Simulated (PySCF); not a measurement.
Screening by computed properties: pick the candidate that meets the target.

Each SMILES stands for a single optimised conformer of the isolated species, non-relativistic unless stated. Electronic properties by PySCF.

The conformers computed, where there is a choice (atom-mapped SMILES and torsion angles):
- `[CH3:1][C:2]#[C:3][CH2:4][CH2:5][NH:6][CH3:7]`: C3–C4–C5–N6 179°, C4–C5–N6–C7 69°
- `[N:1]#[C:2][CH2:3][SiH2:4][NH2:5]`: C2–C3–Si4–N5 -55°, H–N5–Si4–C3 -175°, H–N5–Si4–C3 44°
- `[SH:1][CH2:2][c:3]1[cH:4][cH:5][cH:6][cH:7][n:8]1`: S1–C2–C3–C4 82°, H–S1–C2–C3 61°
- `[CH2:1]=[CH:2][CH2:3][N:4]1[CH2:5][CH2:6][CH2:7]1`: C1–C2–C3–N4 128°, C2–C3–N4–C5 180°
- `[CH3:1][O:2][C@:3]1([F:4])[CH2:5][O:6]1`: C1–O2–C3–F4 -69°
- `[CH2:1]1[CH2:2][CH:3]([C@@H:4]2[CH2:5][NH:6]2)[CH2:7]1`: C2–C3–C4–C5 -96°

The conformers of `CCN1CC=CC1` aren't listed.

Question: Wanted: static isotropic polarisability above 90 au (PBE0/def2-SVPD) and lowest singlet excitation below 6 eV (TDDFT PBE0/def2-SVPD), at GFN2-xTB geometries. Which candidate meets both?
A. `C=CCN1CCC1`
B. `N#CC[SiH2]N`
C. `SCc1ccccn1`
D. `CC#CCCNC`
E. `CO[C@]1(F)CO1`

Answer: C. Computed values:
```csv
species,static isotropic polarisability,lowest singlet excitation
CO[C@]1(F)CO1,44.1 au,8.28 eV
N#CC[SiH2]N,61.1 au,6.47 eV
C=CCN1CCC1,79.4 au,5.32 eV
CC#CCCNC,83.2 au,5.77 eV
SCc1ccccn1,96.4 au,4.72 eV
```

Question: Wanted: lowest triplet excitation (Tamm–Dancoff) between 5 eV and 7 eV (TDA PBE0/def2-SVPD) and HOMO energy below -7 eV (PBE0/def2-SVPD), at GFN2-xTB geometries. Which candidate meets both?
A. `C1=CCN(CC)C1`
B. `C(#CCCNC)C`
C. `SCc1ccccn1`
D. `N#CC[SiH2]N`
E. `[C@]1(OC)(CO1)F`

Answer: D. Computed values:
```
        species  lowest triplet excitation (Tamm–Dancoff)  HOMO energy
     SCc1ccccn1                                   4.03 eV     -6.79 eV
   C1=CCN(CC)C1                                   4.25 eV     -5.90 eV
     C(#CCCNC)C                                   5.43 eV     -6.28 eV
    N#CC[SiH2]N                                   6.08 eV     -7.82 eV
[C@]1(OC)(CO1)F                                   7.97 eV     -8.67 eV
```

Question: Wanted: smallest rotational constant below 1.2 GHz (GFN2-xTB) and HOMO–LUMO gap below 6.9 eV (PBE0/def2-SVPD), at GFN2-xTB geometries. Which candidate meets both?
A. `C=CCN1CCC1`
B. `CO[C@]1(F)CO1`
C. `c1c(CS)nccc1`
D. `CC#CCCNC`
E. `N#CC[SiH2]N`
F. `[C@@H]1(NC1)C1CCC1`
G. `C/N=C1\CC[C@@H]1C`

Answer: C. Computed values:
| species | smallest rotational constant | HOMO–LUMO gap |
| --- | --- | --- |
| CC#CCCNC | 0.850 GHz | 6.96 eV |
| c1c(CS)nccc1 | 0.951 GHz | 5.82 eV |
| C=CCN1CCC1 | 1.358 GHz | 6.52 eV |
| [C@@H]1(NC1)C1CCC1 | 1.456 GHz | 7.66 eV |
| C/N=C1\CC[C@@H]1C | 1.515 GHz | 6.74 eV |
| N#CC[SiH2]N | 2.106 GHz | 7.88 eV |
| CO[C@]1(F)CO1 | 2.721 GHz | 9.49 eV |

Question: Wanted: dipole moment between 2 D and 3 D (PBE0/def2-SVPD) and electronic spatial extent ⟨r²⟩ about the centre of nuclear charge above 550 bohr² (PBE0/def2-SVPD), at GFN2-xTB geometries. Which candidate meets both?
A. `N#CC[SiH2]N`
B. `C1CC([C@@H]2CN2)C1`
C. `CC#CCCNC`
D. `CO[C@]1(F)CO1`
E. `SCc1ccccn1`

Answer: E. Computed values:
```
           species  dipole moment  electronic spatial extent ⟨r²⟩ about the centre of nuclear charge
          CC#CCCNC         0.88 D                                                         1395 bohr²
     CO[C@]1(F)CO1         1.14 D                                                          501 bohr²
C1CC([C@@H]2CN2)C1         1.73 D                                                          873 bohr²
        SCc1ccccn1         2.38 D                                                         1229 bohr²
       N#CC[SiH2]N         3.53 D                                                          594 bohr²
```

Timing: 8 timed runs behind this (TDDFT PBE0/def2-SVPD; inputs of 11 to 18 atoms) took 12 to 59 s of wall time each (median 42 s), on one thread of various AMD EPYC, Arm Neoverse and Intel Xeon processors. The hosts were shared, so the times are rough.
